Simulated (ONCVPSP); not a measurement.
## Cutoff test, erbium (Er), ONCV

ONCVPSP 4.0.1 input, shortened (lines: element, Z, core and valence counts, functional; n l f; lmax; l rc ep ncon nbas qcut; lloc lpopt rc5 dvloc0; l nproj debl; icmod fcfact rcfact), PBE, fully relativistic:

```
  Er 68.00    9    4        4      upf
    1    0    2.00
    2    0    2.00
    2    1    6.00
    3    0    2.00
    3    1    6.00
    3    2   10.00
    4    0    2.00
    4    1    6.00
    4    2   10.00
    4    3   12.00
    5    0    2.00
    5    1    6.00
    6    0    2.00
    3
    0    2.25    0.00    4    7    7.00
    1    1.55    0.00    4    7    5.20
    2    2.30    0.39    5    9    4.10
    3    0.75    0.00    4    9   21.80
    4    5    0.55    0.00
    0    2    2.00
    1    3    1.00
    2    2    2.30
    3    2    3.20
    0    0.00    0.00
```

Open shells are filled in proportion to 2j + 1.

In the d channel the program set the typed energies aside and used 0.050, 2.350 Ha (j = l + 1/2; the other j can differ).

Problem. For each optimised wave give the share of its norm inside rc, the residual kinetic energy above qcut (Ha) and the cutoffs (Ha) for errors of 10, 1, 0.1 and 0.01 mHa per electron.

Solution.

```csv
wave,norm inside rc,residual KE,10 mHa,1 mHa,0.1 mHa,0.01 mHa
5s,0.976,2.5e-08,9.5,13.5,16.6,19.1
6s,0.076,1.3e-08,4.3,11.7,15.7,18.7
5p j=3/2,0.572,5.3e-03,10.9,45.3,59.8,78.8
p projector 2 j=3/2,0.055,9.5e-04,4.5,13.2,30.1,67.6
p projector 3 j=3/2,0.065,2.5e-03,5.9,16.0,32.8,78.1
5p j=1/2,0.657,4.6e-03,7.5,45.6,60.4,80.8
p projector 2 j=1/2,0.050,8.0e-04,5.1,12.4,29.5,56.7
p projector 3 j=1/2,0.060,2.2e-03,6.4,16.0,32.8,58.8
d projector 1 j=5/2,0.556,1.7e-03,6.6,9.3,37.4,52.5
d projector 2 j=5/2,0.178,1.0e-02,8.4,12.0,23.4,51.8
d projector 1 j=3/2,0.576,2.3e-03,6.8,9.8,43.3,53.9
d projector 2 j=3/2,0.183,1.3e-02,8.7,12.5,29.2,55.2
4f j=7/2,0.547,2.3e-04,181.5,209.0,1080.6,not reached
f projector 2 j=7/2,0.110,2.3e-05,173.5,203.0,225.1,277.0
4f j=5/2,0.561,1.3e-04,181.4,207.3,369.9,not reached
f projector 2 j=5/2,0.109,2.3e-05,173.7,203.0,225.1,276.0
```

The occupied waves need 209 Ha and 1081 Ha for 1 and 0.1 mHa. Note: ghosts flagged at negative energy: s at -1050.6 eV, p3/2 at -436.5 eV, p1/2 at -340.2 eV; GHOST(+) flagged for d5/2 at 19.3 eV, s at 28.6 eV, d3/2 at 87.2 eV. A true bound ghost makes a file unfit for plane-wave use. Tests left out (the all-electron energies of this program are off by 10 to 40 meV for near-neutral 4f atoms).

Timing: the ONCVPSP run behind this needed 7.9 s on one thread (processor not recorded).
